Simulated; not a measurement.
Species: Hs7+. Configuration: [Rn] 5f14 6d1. Calculated with a radial shooting solver on a logarithmic mesh with Libxc functionals: non-relativistic Kohn-Sham, LB94 model potential, spin-polarised, spherical densities, point nucleus; open shells are filled with parallel spins first (spin-orbit coupling, left out, can overturn this in heavy ions); relativity is left out, which matters for an element this heavy.

Unscreened Slater integrals over Kohn-Sham orbitals (cm^-1). They are taken over the spin-up orbitals.

F0(6d,6d): 125380
F2(6d,6d): 69136
F4(6d,6d): 47464
F0(6d,6p): 135340
F2(6d,6p): 72380
G1(6d,6p): 88340
G3(6d,6p): 56275
F0(6d,6s): 138830
G2(6d,6s): 64643
F0(6d,5f): 153030
F2(6d,5f): 48891
F4(6d,5f): 24961
G1(6d,5f): 16011
G3(6d,5f): 15105
G5(6d,5f): 12405
F0(6p,6p): 149400
F2(6p,6p): 82661
F0(6p,6s): 154640
G1(6p,6s): 108070
F0(6p,5f): 177170
F2(6p,5f): 67072
G2(6p,5f): 26968
G4(6p,5f): 22554
F0(6s,6s): 160710
F0(6s,5f): 187750
G3(6s,5f): 30276
F0(5f,5f): 262570
F2(5f,5f): 134410
F4(5f,5f): 89709
F6(5f,5f): 66695

Derived for the open shells (J is the average intra-shell exchange parameter used in DFT+U). 6d: Racah B = F2/49 - 5 F4/441 = 872.8 cm^-1, C = 35 F4/441 = 3767 cm^-1, C/B = 4.32, F4/F2 = 0.687, J = (F2 + F4)/14 = 8329 cm^-1.

Timing: the calculation behind this took 0.21 s (wall time) on one thread (processor not recorded).
